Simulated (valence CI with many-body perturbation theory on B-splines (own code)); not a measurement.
# Hyperfine factors and g values of Hs LXVIII

Calculated by valence CI with perturbative core correlation (CI+MBPT): five valence electrons over a frozen Dirac-Fock core [Kr], a basis of 7 s, 7 p, 8 d, 6 f, 4 g, 1 h functions for each j, with the one-electron correlation potential Σ1 (screened to all orders), the two-electron term Σ2, the three-electron term Σ3, Breit, model QED; selected single and double excitations, second order for the rest (own B-spline code, finite nucleus).

The last digits are not significant, and no measured levels were compared; by estimate large intervals hold to a few tenths of a per cent, small ones and those within an open d or f shell to about a per cent. The list stops below the first excitations out of the core. Only levels of the ground parity were solved; by the run's estimate the other parity begins above the list, which can be wrong where configurations are misplaced.

A/g_I is the dipole constant over the nuclear g factor μ/I (μ in nuclear magnetons, uniformly magnetised nucleus), B/Q the quadrupole constant per barn. Both hold the static response of the core; the bare values leave it out. Large factors of s and p1/2 electrons are usually good to 5 to 10 %; those of open d and f shells near neutrality can be off by tens of per cent, and small factors of p3/2, d and f electrons come from cancelling terms and can be off by a factor of two or in sign, in half-filled shells by more. B is blank for J = 1/2, where it vanishes, and for nearly pure S terms. Energies count from the lowest level.

Levels are named by their leading jj configuration (3d3/2^4 stands for four electrons in 3d with j = 3/2), which in mixed levels can hold well under half, so a name can repeat and another be missing. Letters in brackets count levels of one name in rising energy.

```csv
Level,E (eV),g,A/g_I (MHz),A/g_I bare,B/Q (MHz/b),B/Q bare
(4d3/2^4 4d5/2) J=5/2,0.00,1.214,42600,45400,99000,94500
(4d3/2^3 4d5/2^2) J=5/2 [a],121.54,1.310,20900,24500,28300,26600
(4d3/2^3 4d5/2^2) J=7/2 [a],128.85,1.168,47900,50100,117000,113000
(4d3/2^3 4d5/2^2) J=3/2 [a],130.19,1.100,67700,69500,88600,85400
(4d3/2^3 4d5/2^2) J=11/2,130.24,1.085,67100,68600,-23100,-23800
(4d3/2^3 4d5/2^2) J=9/2,133.83,1.124,58500,60300,112000,107000
(4d3/2^3 4d5/2^2) J=5/2 [b],136.56,1.115,60700,62500,-12200,-11500
(4d3/2^3 4d5/2^2) J=7/2 [b],139.06,1.050,75100,76300,-132000,-128000
(4d3/2^3 4d5/2^2) J=1/2,140.08,1.675,-46500,-39000,,
(4d3/2^3 4d5/2^2) J=3/2 [b],152.09,0.812,122000,121000,-128000,-124000
```

The run behind this needed 2.3 min of wall time on one thread of Arm Neoverse V2. The host was shared with other jobs, which can slow a run.
